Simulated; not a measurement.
Results of a calculation; reference values are marked as such.
The silver ion Ag2+, 45 electrons, occupied as [Ar] 3d10 4s2 4p5.75 4d9 5s0.25 (fractional occupations, a model configuration).

Level of theory: Dirac Kohn-Sham, PBEsol, spin-unpolarised, spherical densities, finite nucleus; open shells fill j = l - 1/2 first; Fermi nuclear charge, rms radius 4.5454 fm (a radial shooting solver on a logarithmic mesh with Libxc functionals).

Energy parts (eV):
part                       energy
total                 -144573.211
kinetic                151285.496
electron-nucleus      -349613.806
Hartree                 57730.783
exchange-correlation    -3975.685

Orbitals (lengths in bohr, moments of r in powers of bohr; r(max) is where P^2 peaks; r(90%) holds 90 % of the orbital's charge):
1s1/2: occ. 2; eigenvalue (eV) -25325.18; r(90%) 0.0558; <r^2> 0.001309; r(max) 0.02016
2s1/2: occ. 2; eigenvalue (eV) -3749.175; r(90%) 0.208; <r^2> 0.02142; r(max) 0.1141
2p1/2: occ. 2; eigenvalue (eV) -3486.506; r(90%) 0.187; <r^2> 0.01600; r(max) 0.08820
2p3/2: occ. 4; eigenvalue (eV) -3311.323; r(90%) 0.194; <r^2> 0.01733; r(max) 0.09246
3s1/2: occ. 2; eigenvalue (eV) -707.2581; r(90%) 0.543; <r^2> 0.1555; r(max) 0.3330
3p1/2: occ. 2; eigenvalue (eV) -602.7390; r(90%) 0.543; <r^2> 0.1509; r(max) 0.3193
3p3/2: occ. 4; eigenvalue (eV) -571.8177; r(90%) 0.559; <r^2> 0.1600; r(max) 0.3293
3d3/2: occ. 4; eigenvalue (eV) -386.5736; r(90%) 0.545; <r^2> 0.1410; r(max) 0.2720
3d5/2: occ. 6; eigenvalue (eV) -380.3437; r(90%) 0.550; <r^2> 0.1437; r(max) 0.2749
4s1/2: occ. 2; eigenvalue (eV) -119.0165; r(90%) 1.32; <r^2> 0.9349; r(max) 0.8214
4p1/2: occ. 2; eigenvalue (eV) -85.9504; r(90%) 1.44; <r^2> 1.082; r(max) 0.8578
4p3/2: occ. 3.75; eigenvalue (eV) -80.7643; r(90%) 1.48; <r^2> 1.151; r(max) 0.8826
4d3/2: occ. 4; eigenvalue (eV) -30.4870; r(90%) 2.02; <r^2> 1.975; r(max) 1.015
4d5/2: occ. 5; eigenvalue (eV) -29.8544; r(90%) 2.05; <r^2> 2.025; r(max) 1.025
5s1/2: occ. 0.25; eigenvalue (eV) -21.2179; r(90%) 3.64; <r^2> 7.033; r(max) 2.185
5p1/2: occ. 0; eigenvalue (eV) -14.9143; r(90%) 4.38; <r^2> 10.07; r(max) 2.572
5p3/2: occ. 0; eigenvalue (eV) -14.4418; r(90%) 4.50; <r^2> 10.63; r(max) 2.652

The highest occupied level is 5s1/2 at -21.218 eV. The density falls to 0.001 e/bohr^3 at r = 3.41 bohr.

Run time: the calculation behind this took 0.17 s of wall time on one thread (processor not recorded).
